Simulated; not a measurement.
Trial structure: C2H11NSi2 (intended: SMILES C[SiH2]NC[SiH3]), every atom displaced at random, sigma 0.10 A.

```xyz
16

C     -2.6575     0.9457     0.1002
Si    -1.1270    -0.1465     0.4112
N     -0.0674     0.1582    -0.9681
C      1.1957    -1.0241    -0.8128
Si     2.4586    -0.3216     0.3297
H     -3.4020     1.0843     0.6782
H     -2.9651     0.6318    -0.8539
H     -2.3061     1.9926     0.1758
H     -0.5155     0.3012     1.6616
H     -1.6379    -1.5554     0.4418
H      0.3915     1.2163    -1.1188
H      0.6877    -1.8452    -0.4229
H      1.4509    -0.9293    -1.6910
H      3.5759    -1.3230     0.3810
H      2.9252     0.9861    -0.0438
H      1.9931    -0.1712     1.7319
```
Charge 0, spin multiplicity 1.

Task: Describe the outcome of relaxing it with PBE0/def2-TZVP, restricted.

Result: After 22 energy evaluations the energy has fallen by 69.6 kcal/mol and the intended bonds are there. The end point (C1): minimum.

Final geometry:
```xyz
16

C     -2.6142     1.1239    -0.0061
Si    -1.3814    -0.2109     0.4164
N      0.0243     0.0088    -0.5493
C      1.1433    -0.9183    -0.6073
Si     2.6900    -0.2382     0.2404
H     -3.5183     1.0057     0.5963
H     -2.8978     1.0814    -1.0599
H     -2.2071     2.1168     0.2028
H     -1.1073    -0.1726     1.8874
H     -1.9213    -1.5729     0.1360
H      0.2351     0.9316    -0.8948
H      0.8607    -1.8531    -0.1107
H      1.3769    -1.2004    -1.6430
H      3.8557    -1.1505     0.0707
H      3.0266     1.0796    -0.3691
H      2.4350    -0.0310     1.6904
```

Another start of this set ends 36.2 kcal/mol lower at this level (C[SiH2]N[SiH2]C; C1). Bonds are judged by distance (1.2 times the sum of covalent radii, 1.32 for bridging hydrogen, 1.5 where pieces are held stiffly; atoms across a flat four-ring of two O, N, S or halogen bridges, and doubly bridged s-block atoms, are not joined).
